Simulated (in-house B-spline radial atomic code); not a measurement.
Configurations of Ac+, with energies counted from [Rn] 7s2. Computed with a B-spline radial code for spherical atoms: Dirac-Hartree-Fock, average of configuration, Fermi nucleus of rms radius 5.66974 fm. Energies include first-order Breit, QED and recoil terms.

Occupations are held fixed; configurations that lie above the ionisation limit could autoionise.

```json
{"configuration": "[Rn] 6f1 7s1", "E - E(ref) (eV)": "7.4132", "highest orbital": "6f7/2", "its <r> (bohr)": "9.72"}
{"configuration": "[Rn] 7s1 9d1", "E - E(ref) (eV)": "8.8343", "highest orbital": "9d5/2", "its <r> (bohr)": "22.71"}
{"configuration": "[Rn] 7s1 10p1", "E - E(ref) (eV)": "8.9222", "highest orbital": "10p3/2", "its <r> (bohr)": "25.22"}
{"configuration": "[Xe] 4f14 5d10 5f1 6s2 6p5 7s2", "E - E(ref) (eV)": "22.743", "highest orbital": "5f7/2", "its <r> (bohr)": "1.85"}
{"configuration": "[Xe] 4f14 5d10 5g1 6s2 6p5 7s2", "E - E(ref) (eV)": "29.706", "highest orbital": "5g7/2", "its <r> (bohr)": "13.65"}
{"configuration": "[Xe] 4f14 5d10 6s1 6p6 7s2 8d1", "E - E(ref) (eV)": "53.223", "highest orbital": "8d5/2", "its <r> (bohr)": "14.34"}
{"configuration": "[Xe] 4f14 5d10 6s1 6p6 7s2 8f1", "E - E(ref) (eV)": "54.357", "highest orbital": "8f7/2", "its <r> (bohr)": "24.21"}
{"configuration": "[Xe] 4f14 5d10 6s1 6p6 7s2 10d1", "E - E(ref) (eV)": "54.599", "highest orbital": "10d5/2", "its <r> (bohr)": "31.2"}
{"configuration": "[Xe] 4f14 5d10 6s1 6p6 7s2 7g1", "E - E(ref) (eV)": "54.744", "highest orbital": "7g7/2", "its <r> (bohr)": "31.53"}
{"configuration": "[Xe] 4f14 5d10 6s1 6p6 7s2 11d1", "E - E(ref) (eV)": "54.911", "highest orbital": "11d5/2", "its <r> (bohr)": "41.86"}
{"configuration": "[Xe] 4f14 5d9 6s2 6p6 6f1 7s2", "E - E(ref) (eV)": "92.439", "highest orbital": "6f7/2", "its <r> (bohr)": "8.957"}
{"configuration": "[Xe] 4f14 5d9 6s2 6p6 7s2 9g1", "E - E(ref) (eV)": "95.17", "highest orbital": "9g7/2", "its <r> (bohr)": "55.47"}
{"configuration": "[Kr] 4d10 4f14 5s2 5p5 5d10 6s2 6p6 7s2 7g1", "E - E(ref) (eV)": "204.07", "highest orbital": "7g7/2", "its <r> (bohr)": "31.55"}
```

Q: Order these further configurations by energy, lowest first.
A. [Xe] 4f14 5d10 6s2 6p5 7s2 7g1
B. [Rn] 7s1 10g1
C. [Kr] 4d10 4f14 5s2 5p5 5d10 5g1 6s2 6p6 7s2
D. [Xe] 4f14 5d9 6s2 6p6 7s2 11f1
E. [Kr] 4d10 4f14 5s2 5p5 5d10 6s2 6p6 6d1 7s2

A: B (9.9961 eV), A (30.774 eV), D (95.172 eV), E (192.92 eV), C (203 eV).

Q: How far above the reference does [Kr] 4d10 4f14 5s2 5p5 5d10 6s2 6p6 7s2 10g1 lie?

A: 204.64 eV; its least bound orbital is 10g7/2 with <r> = 69.69 bohr.

Q: How far above the reference does [Xe] 4f14 5d9 6s2 6p6 7s2 7p1 lie?

A: 87.081 eV; its least bound orbital is 7p3/2 with <r> = 4.911 bohr.

Q: How far above the reference does [Xe] 4f14 5d9 6s2 6p6 7s2 7g1 lie?

A: 94.73 eV; its least bound orbital is 7g7/2 with <r> = 31.55 bohr.

Q: One of these lies 52.48 eV from the reference. Which?
A. [Rn] 7s1 8g1
B. [Xe] 4f14 5d10 6s1 6p6 6f1 7s2
C. [Kr] 4d10 4f14 5s2 5p5 5d10 6s2 6p6 7s2 10s1
D. [Xe] 4f14 5d9 6s2 6p6 7s2 11g1

A: B.

Cost: 27 timed runs behind this took 2 to 11 s of wall time each (median 4.8 s), on one thread (processor not recorded).
